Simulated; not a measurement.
Program: an electronic-structure code. Geometries: PBE0-D4/def2-TZVP. ΔE: electronic, gas phase. CCSD(T)/CBS adds triple-zeta CCSD(T) − MP2 to the extrapolated MP2 energy (def2 sets, frozen cores). This one scheme is used for every species. DFT in def2-TZVPP. One conformer a species, not always the lowest.

Consider the ligand exchange at the Si–C bond: `NCC([SiH3])S` + `COB(O)S` → `COB(S)O[SiH3]` + `NCCS`.

`NCC([SiH3])S`:

Cartesian coordinates in Å:
```
N 0.436 -0.559 -1.520
C -0.639 0.301 -1.058
C -0.711 0.258 0.460
Si 0.955 0.638 1.271
S -1.351 -1.321 1.101
H 0.181 -1.530 -1.387
H 0.612 -0.427 -2.507
H -0.404 1.327 -1.359
H -1.625 0.053 -1.481
H -1.435 0.998 0.815
H 0.702 1.071 2.672
H 1.826 -0.563 1.303
H 1.639 1.745 0.548
H -0.187 -1.991 1.144
```

`COB(O)S`:

```xyz
10

C    -0.541    1.501   -0.147
O    -0.151    0.307   -0.793
B     0.273   -0.783   -0.104
O     0.636   -1.904   -0.784
S     0.364   -0.771    1.720
H     0.286    1.925    0.428
H    -1.388    1.326    0.523
H    -0.839    2.212   -0.917
H     0.544   -1.783   -1.734
H     0.816   -2.031    1.808
```

`COB(S)O[SiH3]`:

Z-matrix (Å, degrees):
```
C
O 1 1.415
H 1 1.092 2 108.6
H 1 1.091 2 111.8 3 -120.8
H 1 1.092 2 108.8 3 118.3
B 2 1.352 1 122.4 3 123.8
O 6 1.361 2 121.7 1 0.0
S 6 1.829 2 118.3 1 179.9
Si 7 1.649 6 136.5 2 -175.8
H 8 1.341 6 94.7 2 1.5
H 9 1.485 7 110.5 6 -29.8
H 9 1.484 7 109.3 6 91.2
H 9 1.482 7 107.1 6 -149.9
```

`NCCS`:

```xyz
11

N     1.254   -0.892    0.008
C     0.405    0.092   -0.631
C    -0.369    0.878    0.407
S    -1.504   -0.134    1.397
H     0.682   -1.527    0.553
H     1.753   -1.442   -0.679
H     1.040    0.794   -1.182
H    -0.309   -0.329   -1.358
H     0.323    1.306    1.136
H    -0.926    1.696   -0.053
H    -2.349   -0.442    0.400
```

```tsv
level	ΔE (kcal/mol)
PBE-D4	-18.3
PBE0-D4	-19.6
ωB97X-V	-21.4
B2PLYP	-23.3
PBE	-19.3
r2SCAN	-21.3
CCSD/def2-TZVPP	-22.3
HF/def2-QZVPP	-29.1
```

Task: What does CCSD(T)/CBS give? (Best estimate.)

Result: The calculation gave: -21.4 kcal/mol. The listed levels differ from it by 3.1, 1.8, 0.0, -1.9, 2.1, 0.1, -0.9, -7.7 kcal/mol.

Largest T1 diagnostic among the species: 0.012.

In def2-TZVPP, CCSD(T) changes the Hartree–Fock value by +7.3 kcal/mol (the triples alone add +1.1 kcal/mol) and MP2 changes it by +7.6 kcal/mol. From PBE to PBE0 (25 % exact exchange), in def2-TZVPP and without D4, ΔE moves by −1.1 kcal/mol. The D4 term adds +1.7 kcal/mol with B3LYP and +0.8 kcal/mol with PBE0; it sums over pairs of atoms, weighted by their polarisabilities, and B3LYP, whose exchange is more repulsive, gets the larger term.

B3LYP here is the variant with VWN-RPA as its local correlation; programs differ in this.

CCSD(T)/CBS has its own doubt, a few kJ/mol and more with outer-core shells, so smaller differences from it don't rank the levels.

Wall times of runs on species here (10 to 14 atoms): PBE-D4/def2-TZVPP single point (4 runs), 3.1 to 3.9 s each on 2 to 4 threads, plus one NVIDIA H100 GPU for one of the runs; PBE0-D4/def2-TZVPP single point (4 runs), 3.3 to 4.5 s each on 2 to 4 threads, plus one NVIDIA H100 GPU for one of the runs; MP2/def2-QZVPP single point (3 runs), 6 to 44 s each on 2 to 4 threads, plus one NVIDIA H100 GPU for one of the runs; CCSD(T)/def2-QZVPP single point, 25 s on one NVIDIA H100 GPU, with 2 threads; CCSD(T)/def2-TZVPP single point (4 runs), 9.5 s to 7.1 min each on 2 to 4 threads, plus one NVIDIA H100 GPU for 2 of the runs; PBE0-D4/def2-TZVP vibrational analysis (2 runs), 2.5 to 4.2 min each on 2 to 4 threads. They ran on various AMD EPYC and Intel Xeon processors. The hosts and some GPUs were shared, so the times are rough. The program was a development build.
